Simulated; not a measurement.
Relaxation path of dimethyl telluride (multiplicity 5). Calculation: PBE0/def2-TZVP with def2 ECPs, unrestricted.

```xyz
9

C      1.5755    -0.0869     0.0454
Te     0.0723     0.6875    -1.2856
C     -1.6159     0.1051    -0.0606
H      2.0529    -0.9523    -0.4008
H      2.3786     0.6325     0.1822
H      1.1282    -0.3648     0.9962
H     -1.2270    -0.5660     0.7720
H     -2.3149    -0.4228    -0.6289
H     -2.0497     0.9677     0.3801
```
Charge 0, spin multiplicity 5.

Energy above the end point at the optimiser's evaluations (trial steps that it rejected included):

```csv
evaluation,kcal/mol
1,92.99
3,26.98
5,7.80
7,3.44
9,1.33
11,1.06
13,0.82
15,0.66
17,0.61
19,0.68
21,0.50
23,0.43
25,0.37
27,0.35
29,0.22
31,0.22
33,0.16
35,0.12
37,0.08
39,0.06
41,0.03
43,0.02
45,0.02
47,0.01
49,0.04
51,0.01
53,0.00
55,0.02
57,0.00
59,0.00
```

Distances along the way (Å):

| evaluation | C3–H6 | C1–Te2 | Te2–C3 |
|---|---|---|---|
| 1 | 2.98 | 2.15 | 2.17 |
| 12 | 3.67 | 3.94 | 4.62 |
| 24 | 3.40 | 4.62 | 4.89 |
| 35 | 2.96 | 4.65 | 4.59 |
| 47 | 2.92 | 4.79 | 4.68 |
| 59 | 2.89 | 4.80 | 4.65 |

Outcome: it ends as a complex of CH3 + CH3 + Te (closest contact C3···H6 2.9 Å); very flat minimum (lowest mode 17 cm⁻¹; its symmetry is not resolved). Spin–orbit coupling is left out, which matters for heavy atoms. Which piece holds the spin is not read from the run. Distances between the pieces and their soft modes are only loosely converged. At this level the state lies 115.7 kcal/mol above the end found at multiplicity 1. <S²> = 6.01.
